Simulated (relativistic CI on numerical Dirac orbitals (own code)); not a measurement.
Radial Dirac CI calculation of In17+.

Command:

```sh
python run_levels.py task.json out
```

Input:

```
atom In  Z=49  charge=17  electrons=32
nucleus A=115  rms_radius_fm=4.6156
hamiltonian dirac-coulomb  breit=on  qed=on  c_scale=1
orbitals kli  potential=per-configuration
slater_scale 1.2
correlation none
mixing on
grid step=0.0125 r_max=8.3
scf mixing=0.4 start=green max_iterations=150 tolerance=2e-08 node_fill=0.05
configurations
  [Ar] 3d10 4s2 4p2
  [Ar] 3d10 4s 4p3
  [Ar] 3d10 4p4
end
```

Output:

```
SCF 1: [Ar] 3d10 4s2 4p2
 iter      energy (Ha)   residual   last orbital (Ha)
    1     -5681.020371   4.97e+00    -26.66979
    2     -5745.874221   2.56e+00    -21.37443
    3     -5767.784592   2.11e-01    -16.85419
    4     -5768.004575   1.68e-01    -16.94536
    5     -5768.095625   2.93e-03    -16.65503
    6     -5768.095772   7.32e-04    -16.65310
    7     -5768.095792   1.26e-04    -16.65171
    8     -5768.095791   6.56e-06    -16.65183
    9     -5768.095791   2.06e-06    -16.65183
   10     -5768.095791   5.10e-09    -16.65183
SCF 2: [Ar] 3d10 4s 4p3
 iter      energy (Ha)   residual   last orbital (Ha)
    1     -5678.733144   4.98e+00    -26.66979
    2     -5744.005851   2.56e+00    -21.33206
    3     -5765.972511   2.11e-01    -16.78531
    4     -5766.197079   1.64e-01    -16.88132
    5     -5766.283091   2.79e-03    -16.59150
    6     -5766.283198   6.48e-04    -16.59000
    7     -5766.283224   1.16e-04    -16.58849
    8     -5766.283223   6.49e-06    -16.58861
    9     -5766.283223   3.03e-06    -16.58861
   10     -5766.283223   4.00e-09    -16.58860
SCF 3: [Ar] 3d10 4p4
 iter      energy (Ha)   residual   last orbital (Ha)
    1     -5676.169008   4.99e+00    -26.66979
    2     -5741.903755   2.57e+00    -21.29318
    3     -5763.943343   2.11e-01    -16.72613
    4     -5764.166712   1.64e-01    -16.82247
    5     -5764.252491   2.33e-03    -16.52877
    6     -5764.252584   8.19e-04    -16.52793
    7     -5764.252614   1.05e-04    -16.52662
    8     -5764.252614   7.30e-06    -16.52672
    9     -5764.252614   2.57e-06    -16.52672
   10     -5764.252614   2.84e-09    -16.52672
orbital energies (Ha): 3s -45.2023  3p1/2 -41.0653  3p3/2 -39.6313  3d3/2 -32.3800  3d5/2 -32.0824  4s -18.5260  4p1/2 -17.0085  4p3/2 -16.6518
configuration averages (Ha): Dirac-Coulomb, Breit, QED
  4s2 4p2                      -5768.095791    4.083463    2.754535
  4s 4p3                       -5766.283223    4.085083    2.747558
  4p4                          -5764.252614    4.086734    2.740583
levels: no., configuration, term, J, E (cm-1), weight
   1 4s2 4p2                3P   0                0.0  0.83
   2 4s2 4p2                3P   1            56890.0  0.99
   3 4s2 4p2                3P   2            77507.1  0.59
   4 4s2 4p2                1D   2           149511.0  0.59
   5 4s2 4p2                1S   0           192304.0  0.81
   6 4s 4p3                 5S*  2           325847.8  0.90
   7 4s 4p3                 3D*  1           438475.6  0.72
   8 4s 4p3                 3D*  2           444252.1  0.72
   9 4s 4p3                 3D*  3           468815.4  1.00
  10 4s 4p3                 3P*  0           506167.9  1.00
  11 4s 4p3                 3P*  1           517527.4  0.73
  12 4s 4p3                 3P*  2           533007.3  0.57
  13 4s 4p3                 3S*  1           598993.0  0.63
  14 4s 4p3                 1D*  2           621925.9  0.86
lowest total energy -5761.744347 Ha
end: converged
```

Against the reference input this run has: Slater scale 1.2. The reference run ends at -5761.731532 Ha with Breit and QED terms.

Run time about 0.13 s of CPU on one thread of Neoverse-V1 (shared host).
